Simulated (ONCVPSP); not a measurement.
LDA (Perdew-Wang 92) ONCV dataset for U (Z = 92), scalar-relativistic all-electron reference.

ONCVPSP 4.0.1 input, shortened (lines: element, Z, core and valence counts, functional; n l f; lmax; l rc ep ncon nbas qcut; lloc lpopt rc5 dvloc0; l nproj debl; icmod fcfact rcfact), LDA (Perdew-Wang 92), scalar-relativistic:

```
  U 92.00   13    4  -001012      upf
    1    0    2.00
    2    0    2.00
    2    1    6.00
    3    0    2.00
    3    1    6.00
    3    2   10.00
    4    0    2.00
    4    1    6.00
    4    2   10.00
    4    3   14.00
    5    0    2.00
    5    1    6.00
    5    2   10.00
    5    3    3.00
    6    0    2.00
    6    1    6.00
    6    2    1.00
    3
    0    1.80    0.00    4    7    3.20
    1    2.60    0.00    4    7    5.40
    2    3.90    0.00    3    8    3.70
    3    1.30    0.00    4    7    9.40
    4    5    1.05   -1.00
    0    2    1.40
    1    2    1.50
    2    3    2.70
    3    1    1.70
    3    5.75    1.50
```

In the s channel the program set the typed energies aside and used -2.252, 0.250 Ha.

All-electron outer shells of the reference configuration (LDA (PZ), scalar-relativistic, ld1.x):

| shell | level (eV) | outermost node (bohr) | outermost maximum (bohr) |
| --- | --- | --- | --- |
| 6s | -61.28 | 0.78 | 1.35 |
| 6p | -36.49 | 0.89 | 1.61 |
| 5f | -16.58 | 0.44 | 1.07 |
| 6d | -14.41 | 1.07 | 2.29 |

**Question.** Estimate the cutoffs (Ha) at which the residual kinetic energy of the hardest occupied pseudo-wave falls to 1 and 0.1 mHa per electron.

**Answer.** 62 Ha and 114 Ha.

**Question.** What does a ghost test show?

**Answer.** Ghosts flagged at negative energy: s at -276.0 eV, p at -146.2 eV; GHOST(+) flagged for d at 45.4 eV, s at 211.4 eV. A true bound ghost makes a file unfit for plane-wave use.

**Question.** Which valence shell sets the plane-wave cutoff?

**Answer.** 5f: 62 Ha for 1 mHa per electron, against 37 Ha for 6s.

**Question.** Tests: 5f3 6s2 6p6 6d1 7s2; 5f3 6s2 6p6 6d1 7s1; 5f3 6s2 6p6 6d0; 5f3 6s2 6p6 6d2. Which has the largest error in its energy relative to the reference configuration, and how large is it?

**Answer.** 5f3 6s2 6p6 6d2, with +9.2 meV (all-electron minus pseudo) on -10.77 eV.

Cost: the ONCVPSP run behind this needed 7.5 s of wall time on one thread (processor not recorded).
